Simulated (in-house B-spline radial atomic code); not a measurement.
Orbital energies and mean radii along the 90-electron series, configuration [Rn] 5f4. The effective charge is n√(-2ε), a non-relativistic measure. Computed with a radial B-spline atomic code at the basis-set limit: Dirac-Hartree-Fock, average of the configuration, finite nuclei.

For ions that NIST doesn't list, the configuration is carried over from the isoelectronic series.

| ion | Z | energy of 6s1/2 (Eh) | mean radius of 6s1/2 (bohr) | energy of 5f7/2 (Eh) | mean radius of 5f7/2 (bohr) | energy of 5p3/2 (Eh) | mean radius of 5p3/2 (bohr) | effective charge of 6s1/2 |
| --- | --- | --- | --- | --- | --- | --- | --- | --- |
| Cf8+ | 98 | -6.7046 | 1.2132 | -4.8926 | 0.96568 | -14.84 | 0.68238 | 21.971 |
| Es9+ | 99 | -7.5719 | 1.1738 | -5.7939 | 0.92377 | -16.122 | 0.66871 | 23.349 |
| Fm10+ | 100 | -8.4816 | 1.137 | -6.7442 | 0.8867 | -17.456 | 0.65553 | 24.712 |
| Md11+ | 101 | -9.4335 | 1.1025 | -7.7423 | 0.85351 | -18.84 | 0.64284 | 26.062 |
| No12+ | 102 | ? | ? | ? | ? | ? | ? | ? |
| Lr13+ | 103 | ? | ? | ? | ? | ? | ? | ? |
| Rf14+ | 104 | -12.541 | 1.0108 | -11.014 | 0.77104 | -23.288 | 0.60741 | 30.049 |
| Db15+ | 105 | -13.661 | 0.98356 | -12.195 | 0.74787 | -24.867 | 0.59642 | 31.362 |
| Sg16+ | 106 | ? | ? | ? | ? | ? | ? | ? |
| Bh17+ | 107 | -16.028 | 0.93309 | -14.689 | 0.70639 | -28.167 | 0.57554 | 33.971 |
| Hs18+ | 108 | -17.276 | 0.90967 | -16 | 0.68769 | -29.888 | 0.56563 | 35.269 |
| Mt19+ | 109 | -18.567 | 0.88735 | -17.355 | 0.67015 | -31.655 | 0.55604 | 36.563 |
| Ds20+ | 110 | -19.902 | 0.86601 | -18.752 | 0.65366 | -33.468 | 0.54676 | 37.854 |
| Rg21+ | 111 | -21.281 | 0.84557 | -20.191 | 0.6381 | -35.328 | 0.53777 | 39.144 |

**Question.** Fill in the row of No12+.

**Answer.** energy of 6s1/2 (Eh): -10.427; mean radius of 6s1/2 (bohr): 1.0701; energy of 5f7/2 (Eh): -8.7872; mean radius of 5f7/2 (bohr): 0.8235; energy of 5p3/2 (Eh): -20.274; mean radius of 5p3/2 (bohr): 0.6306; effective charge of 6s1/2: 27.4.

**Question.** Fill in the row of Lr13+.

**Answer.** energy of 6s1/2 (Eh): -11.463; mean radius of 6s1/2 (bohr): 1.0397; energy of 5f7/2 (Eh): -9.8782; mean radius of 5f7/2 (bohr): 0.79614; energy of 5p3/2 (Eh): -21.757; mean radius of 5p3/2 (bohr): 0.6188; effective charge of 6s1/2: 28.729.

**Question.** Fill in the row of Sg16+.

**Answer.** energy of 6s1/2 (Eh): -14.823; mean radius of 6s1/2 (bohr): 0.95769; energy of 5f7/2 (Eh): -13.42; mean radius of 5f7/2 (bohr): 0.72639; energy of 5p3/2 (Eh): -26.494; mean radius of 5p3/2 (bohr): 0.5858; effective charge of 6s1/2: 32.669.

**Question.** How does the screening of 6s1/2 change?

**Answer.** Z less the effective charge goes from 76.03 at Z = 98 to 71.86 at Z = 111.

Time and hardware: 14 timed runs behind this took 0.7 to 3.6 s of wall time each (median 1.7 s), on one thread (processor not recorded).
